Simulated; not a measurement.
The numbers below are computed, except where a source is named.
Problem. Coulomb parameter of the 5f shell of the mendelevium ion Md3+ in the model configuration [Rn] 5f10 7p2, as a second difference U = [E(n + 0.5) + E(n - 0.5) - 2 E(n)] / (0.5)^2 with all orbitals relaxed. "Bare": the charge of the atom changes with n. "Screened": the 7p shell takes up the change at fixed total charge, which measures U(5f,5f) + U(7p,7p) - 2 U(5f,7p). Code: a radial shooting solver on a logarithmic mesh with Libxc functionals. Model: scalar-relativistic Kohn-Sham, PBE, spin-unpolarised, spherical densities, point nucleus. Estimate both.

Solution. U(bare) = 17.232 eV, U(screened by 7p) = 7.149 eV, against the Slater integral F0(5f,5f) = 25.354 eV with frozen orbitals.

Cost: 5 timed runs behind this needed 0.19 to 0.2 s of wall time each (median 0.2 s), on one thread (processor not recorded).
